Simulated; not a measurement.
Rf10+, 94 electrons, occupied as [Rn] 5f8 (the NIST ground configuration).

Method: scalar-relativistic Kohn-Sham, r2SCAN, spin-polarised, spherical densities, finite nucleus; open shells are filled with parallel spins first (spin-orbit coupling, left out, can overturn this in heavy ions); meta-GGA in the generalised Kohn-Sham scheme; Fermi nuclear charge, rms radius 5.95 fm (estimated from 0.836 A^(1/3) + 0.57 fm); computed with a radial shooting solver on a logarithmic mesh with Libxc functionals.

Energy parts (eV):
total: -1045925.80
kinetic: 1308558.47
electron-nucleus: -2702768.71
Hartree: 364208.15
exchange-correlation: -15923.71

Orbitals (lengths in bohr, moments of r in powers of bohr):
| orbital | occ. | eigenvalue (eV) | <r^2> | <r^4> |
|---|---|---|---|---|
| 1s down | 1 | -157991.6 | 0.0001811 | 9.869e-08 |
| 1s up | 1 | -157991.6 | 0.0001811 | 9.869e-08 |
| 2s up | 1 | -31237.60 | 0.002659 | 0.00001262 |
| 2s down | 1 | -31237.59 | 0.002659 | 0.00001262 |
| 2p up | 3 | -24649.60 | 0.002577 | 0.00001339 |
| 2p down | 3 | -24649.56 | 0.002577 | 0.00001339 |
| 3s up | 1 | -8343.808 | 0.01712 | 0.0004442 |
| 3s down | 1 | -8341.862 | 0.01711 | 0.0004441 |
| 3p up | 3 | -6559.075 | 0.01948 | 0.0005949 |
| 3p down | 3 | -6556.947 | 0.01948 | 0.0005948 |
| 3d up | 5 | -5295.507 | 0.01647 | 0.0004709 |
| 3d down | 5 | -5293.857 | 0.01646 | 0.0004707 |
| 4s up | 1 | -2418.345 | 0.07701 | 0.008446 |
| 4s down | 1 | -2417.494 | 0.07706 | 0.008455 |
| 4p up | 3 | -1836.775 | 0.09354 | 0.01267 |
| 4p down | 3 | -1836.310 | 0.09356 | 0.01267 |
| 4d up | 5 | -1352.855 | 0.1010 | 0.01551 |
| 4d down | 5 | -1352.194 | 0.1010 | 0.01547 |
| 4f up | 7 | -877.9264 | 0.09382 | 0.01505 |
| 4f down | 7 | -876.3484 | 0.09376 | 0.01500 |
| 5s up | 1 | -714.2138 | 0.3081 | 0.1315 |
| 5s down | 1 | -709.1835 | 0.3061 | 0.1299 |
| 5p up | 3 | -525.3101 | 0.3972 | 0.2214 |
| 5p down | 3 | -518.6522 | 0.3952 | 0.2197 |
| 5d up | 5 | -353.0054 | 0.5110 | 0.3803 |
| 5d down | 5 | -345.6552 | 0.5110 | 0.3826 |
| 6s up | 1 | -238.4843 | 1.224 | 2.049 |
| 6s down | 1 | -234.0525 | 1.251 | 2.144 |
| 5f up | 7 | -189.7037 | 0.7607 | 0.9245 |
| 5f down | 1 | -182.7464 | 0.7776 | 0.9787 |
| 6p up | 3 | -181.8261 | 1.675 | 3.846 |
| 6p down | 3 | -179.0574 | 1.712 | 4.013 |

The highest occupied level is 6p down at -179.06 eV. The spin density at the nucleus is -32.6 e/bohr^3 (1s 0.2, 2s -6.6, 3s -105.8, 4s 133.1, 5s -316.8, 6s 263.1). Summed over all electrons, <r^2> = 30.21 bohr^2, which gives a Langevin (diamagnetic) susceptibility term of -23.9 x 10^-6 cm^3/mol. Spin moment in Bohr magnetons: 6. For comparison, the ionisation energy in NIST's Atomic Spectra Database is 193 eV (theoretical). In exact Kohn-Sham theory the highest level is minus the ionisation energy, but local and semilocal functionals leave it too shallow, through self-interaction and a potential that decays too fast; potentials with the right tail come closer. The electron density at the nucleus is 1.95e+07 e/bohr^3 (large components only).

The run behind this took 0.28 s (wall time) on one thread (processor not recorded).
